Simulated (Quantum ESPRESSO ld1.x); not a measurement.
Input (ld1.x (Quantum ESPRESSO 7.5)):

```
 &input
    zed=94.0,
    iswitch=1,
    rel=1,
    dft='PW91',
    config='[Rn] 5f6 7s1',
    verbosity='high',
    prefix='ld1',
    max_out_wfc=37,
    file_charge='ld1.rho',
 /
```

Command: `OMP_NUM_THREADS=1 ld1.x < ld1.in > ld1.out`

It prints (banner and zero overlaps left out):

```
     Program LD1 v.7.5 starts

     --------------------------- All-electron run ----------------------------

     scalar relativistic calculation

     atomic number is 94.00
     dft =PW91   lsd =0 sic =0 latt =0  beta=0.20 tr2=1.0E-14
     Exchange-correlation= PW91
                           (   1   4   2   2   0   0   0)
     mesh =2145 r(mesh) = 100.35413 a.u. xmin = -8.00 dx = 0.00800
     1 Ry =  13.60569312 eV, c = 137.03599908

     n l     nl                  e(Ry)          e(Ha)          e(eV)
     1 0     1S 1( 2.00)   -8998.083696211   -4499.041848105-122425.1654657
     2 0     2S 1( 2.00)   -1696.581140970    -848.290570485 -23083.1623623
     2 1     2P 1( 6.00)   -1397.389507137    -698.694753569 -19012.4528074
     3 0     3S 1( 2.00)    -431.566909899    -215.783454950  -5871.7669381
     3 1     3P 1( 6.00)    -349.014890754    -174.507445377  -4748.5894989
     4 0     4S 1( 2.00)    -111.596671543     -55.798335771  -1518.3500666
     4 1     4P 1( 6.00)     -84.675560355     -42.337780177  -1152.0696892
     3 2     3D 1(10.00)    -280.097930699    -140.048965349  -3810.9264895
     5 0     5S 1( 2.00)     -25.252244745     -12.626122372   -343.5742927
     5 1     5P 1( 6.00)     -16.844036464      -8.422018232   -229.1747911
     4 2     4D 1(10.00)     -58.507604633     -29.253802316   -796.0365140
     6 0     6S 1( 2.00)      -4.063845783      -2.031922891    -55.2914386
     5 2     5D 1(10.00)      -8.242219612      -4.121109806   -112.1411107
     4 3     4F 1(14.00)     -31.067261558     -15.533630779   -422.6916269
     6 1     6P 1( 6.00)      -2.105823982      -1.052911991    -28.6511949
     5 3     5F 1( 6.00)      -0.599902389      -0.299951195     -8.1620878
     7 0     7S 1( 1.00)      -0.658302404      -0.329151202     -8.9566605

     final scf error:  7.0E-15 reached in  40 iterations

     Etot =  -59146.309778 Ry,  -29573.154889 Ha, -804726.540201 eV

     Ekin =   70333.012202 Ry,   35166.506101 Ha,  956929.380438 eV
     Encl = -150401.229565 Ry,  -75200.614783 Ha,-2046312.974786 eV
     Eh   =   21907.994657 Ry,   10953.997328 Ha,  298073.452238 eV
     Exc  =    -986.087072 Ry,    -493.043536 Ha,  -13416.398091 eV
```

Run on one thread of a shared host, so times are rough (Intel(R) Xeon(R) Processor @ 2.60GHz): 0.9 s of CPU time, 0.93 s wall, 40 iterations on 2145 mesh points.
